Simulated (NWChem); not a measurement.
```tsv
	SMILES	formula	geometry optimised at
A	O[Si@H]1CCO1	C2H6O2Si	PBE0/def2-SVP
B	[NH2][Ge][SiH3]	GeSiNH5, singlet	PBE0/def2-SVP
C	C(O)[SiH2]O	CH6O2Si	PBE0/def2-SVP
D	[Br][La]([F])[Br]	LaBr2F	PBE0/def2-SVP
```

Problem. Rank by dipole moment, lowest first, as NWChem gives it at PBE0/def2-TZVP; def2 core potentials past Kr. Flexible species stand in one conformer each, which need not be the lowest.

Solution. D (1.07 D), B (1.86 D), A (2.20 D), C (3.02 D)
